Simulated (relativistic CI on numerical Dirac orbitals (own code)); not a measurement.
One change at a time: At⁶⁸⁺

Base calculation: Dirac-Coulomb-Breit CI, KLI orbitals optimised for each configuration, model QED (radiative potential, 1s self-energy scaled to tabulated hydrogen-like ionisation energies), unscaled Slater integrals.

Configurations in the expansion (outside the closed core [Ne]): 3s2 3p5, 3s2 3p4 3d, 3s 3p6, 3s 3p5 3d, 3s 3p4 3d2, 3p6 3d, 3s2 3p3 3d 4p, 3s2 3p4 4s, 3s 3p4 3d 4s, 3p6 4s, 3s2 3p4 4p, 3p6 4p, 3s2 3p4 4d, 3s2 3p4 4f, 3s 3p5 4s, 3p5 3d 4p, 3s 3p5 4p, 3s 3p5 4d, 3s 3p5 4f, 3s2 3p4 5s, 3s2 3p4 5p, 3s2 3p3 4s 4p, 3s2 3p4 5d, 3s2 3p4 5f, 3s2 3p4 5g, 3s 3p4 4s2, 3s 3p5 5s, 3s 3p5 5p, 3s2 3p3 3d2, 3s2 3p2 3d3, 3s 3p3 3d3, 3s2 3p2 3d2 4s, 3s2 3p2 3d2 4p, 3s2 3p2 3d2 4d, 3p5 3d2, 3p4 3d3, 3p4 3d2 4s, 3p4 3d2 4p, 3p4 3d2 4d, 3s2 3p3 3d 4s, 3s 3p3 3d2 4s, 3s2 3p2 3d 4s2, 3s2 3p2 3d 4s 4p, 3s2 3p2 3d 4s 4d, 3p5 3d 4s, 3p4 3d 4s2, 3p4 3d 4s 4p, 3p4 3d 4s 4d, 3s2 3p3 4s2, 3s 3p3 3d 4s2, 3s2 3p2 4s2 4p, 3s2 3p2 4s2 4d, 3s2 3p3 4p2, 3s2 3p2 3d 4p2, 3s 3p3 3d 4p2, 3s2 3p2 4s 4p2, 3s2 3p2 4p3, 3s2 3p2 4p2 4d. Double excitations out of closed p, d and f shells are left out; levels of such configurations are missing from the list, as are those of other unlisted configurations, and high levels can miss mixing partners. These lack a partner that the ground configuration has and come out too high: 3s2 3p4 4f, 3s 3p5 4p, 3s 3p5 4d, 3s 3p5 4f, 3s2 3p4 5s.

Variants: (1) configuration mixing switched off. Shifts of the energy above 3s2 3p5 2P°_3/2, in eV, for the lowest level and the first level of each name with at least 55 % of one term (blank where a level changes its place among those of its configuration and J or its character, or is not in the variant):

```json
{"Level": "3s2 3p5 2P°_3/2", "Base": "0.00", "Δ(1)": "0.00"}
{"Level": "3s2 3p4 3d 2D_3/2", "Base": "317.83", "Δ(1)": "-2.30"}
{"Level": "3s2 3p4 3d 4F_9/2", "Base": "437.09", "Δ(1)": "-3.66"}
{"Level": "3s2 3p4 3d 2P_1/2", "Base": "447.43", "Δ(1)": "-0.19"}
{"Level": "3s2 3p4 3d 2D_5/2", "Base": "472.52", "Δ(1)": "-2.85"}
{"Level": "3s2 3p5 2P°_1/2", "Base": "684.76", "Δ(1)": "+2.14"}
{"Level": "3s 3p6 2S_1/2", "Base": "925.44", "Δ(1)": "+30.42"}
{"Level": "3s2 3p4 3d 4D_1/2", "Base": "953.98", "Δ(1)": "-3.59"}
{"Level": "3s2 3p4 3d 2G_7/2", "Base": "975.82", "Δ(1)": "-2.06"}
{"Level": "3s2 3p4 3d 2G_9/2", "Base": "1125.69", "Δ(1)": "-1.88"}
```

At this charge energies of transitions that change n are usually good to better than 1 %, and those within a shell (Δn = 0) to a few per cent.

Ionisation energy from the two ground configurations alone: base 8173.73 eV. The NIST ASD value (theoretical) is 8180 eV.

LS names give the leading component of a level, which can be under half, so a name can repeat, a term be missing and a line seem to break the LS rules.

Of two timed runs behind this, the shorter needed 9.4 s of wall time and the longer 10 s, on one thread of Intel Xeon 6975P-C (Granite Rapids). The hosts were shared, so the times are rough.
